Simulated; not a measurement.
Consider the ligand exchange at a B–N bond: `COB(C)N` + CH₃OH → `COB(C)OC` + NH₃.

Gas-phase electronic energies from the program, PBE0-D4/def2-TZVP geometries. CBS: MP2 limit from def2 TZ/QZ plus the TZ coupled-cluster correction, frozen cores. This one scheme is used for every species. DFT in def2-TZVPP. B3LYP here is the variant with VWN-RPA as its local correlation; programs differ in this. Each species was taken in one conformer, which may not be the lowest.

Task: Is it downhill or uphill in electronic energy at CCSD(T)/CBS, and by how much? (Best estimate.)

Result: The calculation gave: Downhill: ΔE = -31.4 kJ/mol.

Task: What do these levels give: PBE-D4, PBE0-D4, B3LYP-D4, B2PLYP, r2SCAN, PBE0, HF/def2-TZVPP, MP2/def2-TZVPP, SCS-MP2/def2-TZVPP, CCSD(T)/def2-TZVPP, SCS-MP2/def2-QZVPP, MP2/CBS(def2)? (An estimate is asked.)

Result: the program gave: PBE-D4 -26.9, PBE0-D4 -26.5, B3LYP-D4 -30.3, B2PLYP -30.1, r2SCAN -30.3, PBE0 -24.8, HF/def2-TZVPP -30.5, MP2/def2-TZVPP -31.6, SCS-MP2/def2-TZVPP -31.6, CCSD(T)/def2-TZVPP -32.8, SCS-MP2/def2-QZVPP -30.9, MP2/CBS(def2) -30.2 kJ/mol.

Largest T1 diagnostic among the species: 0.012.

Wall-clock times of runs on species here: CCSD(T)/def2-QZVPP single point (2 runs), 10 to 87 s each. They ran on 2 threads of AMD EPYC 7R13 (where recorded). Some shared hosts; development build.
